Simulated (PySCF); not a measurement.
This PySCF input asks for the NMR shieldings of SMILES [C](#C)[Ge@H]([CH2]Cl)[CH2][CH2][GeH3], C5H11ClGe2; the geometry comes from GFN2-xTB.

```python
import basis_set_exchange as bse
import numpy as np
from pyscf import gto, dft
from pyscf.prop import nmr

atoms = """
C     2.380009    2.618544    0.613308
C     2.063756    1.459457    0.671473
Ge    1.489137   -0.359630    0.736792
C     2.069432   -1.212857   -0.964950
Cl    1.478663   -2.890103   -0.928330
C    -0.487925   -0.446132    0.902959
C    -1.179031    0.212609   -0.283396
Ge   -3.140651    0.148369   -0.091909
H     2.668480    3.630630    0.571293
H     2.220690   -1.036371    1.871827
H     3.150105   -1.251829   -1.077454
H     1.646216   -0.736358   -1.846573
H    -0.785194   -1.493483    0.977379
H    -0.791829    0.041161    1.831688
H    -0.897850   -0.293434   -1.209253
H    -0.853659    1.251779   -0.375196
H    -3.575011    0.845382    1.157992
H    -3.615105   -1.265819    0.008629
H    -3.850034    0.787337   -1.244131
"""
names = dict.fromkeys(["C", "Ge", "Cl", "H"], "pcSseg-1")
basis = {el: gto.basis.parse(bse.get_basis(n, elements=[el], fmt="nwchem")) for el, n in names.items()}
mol = gto.M(atom=atoms, basis=basis, charge=0, verbose=0)
mf = dft.RKS(mol, xc="PBE0")
mf.grids.level = 2
mf.grids.alignment = dft.numint.BLKSIZE   # the property module wants whole blocks of grid points
mf.conv_tol = 1e-9
mf.kernel()

calc = nmr.RKS(mf)   # GIAO
C = mf.mo_coeff
Co = C[:, mf.mo_occ > 0]
resp = mf.gen_response(singlet=True, hermi=2)
def vind(x):   # induced exchange potential for any number of trial vectors
    d = np.einsum("pi,xij,qj->xpq", C, 2 * x.reshape(-1, C.shape[1], Co.shape[1]), Co, optimize=True)
    return np.einsum("xpq,pi,qj->xij", resp(d - d.transpose(0, 2, 1)), C, Co, optimize=True).ravel()
mo1, _ = nmr.rhf.solve_mo1(calc, with_cphf=vind)
sigma = calc.kernel(mo1)
for i, s in enumerate(sigma):   # ppm
    print("%2d %-2s %9.2f" % (i, mol.atom_pure_symbol(i), np.trace(s) / 3))
```

Task: What does it print?

Result: 
```
 0 C      83.01
 1 C      99.60
 2 Ge   1448.01
 3 C     155.82
 4 Cl    937.16
 5 C     173.08
 6 C     181.10
 7 Ge   1554.29
 8 H      29.91
 9 H      27.09
10 H      28.41
11 H      28.37
12 H      30.17
13 H      30.57
14 H      30.69
15 H      30.38
16 H      28.29
17 H      28.26
18 H      27.99
```

These numbers come from an equivalent density-fitted implementation of the same equations, which agrees with the script to about 0.01 ppm for H and up to a few tenths of a ppm for heavy atoms, so last digits may differ.

Relativistic effects, spin–orbit coupling among them, are left out; they matter for Ge and for the light atoms bonded to it.

Size and cost of the density-fitted run: 246 basis functions, 2 min wall time on 1 thread of an Arm Neoverse N1, shared host; peak memory 1.2 GiB.
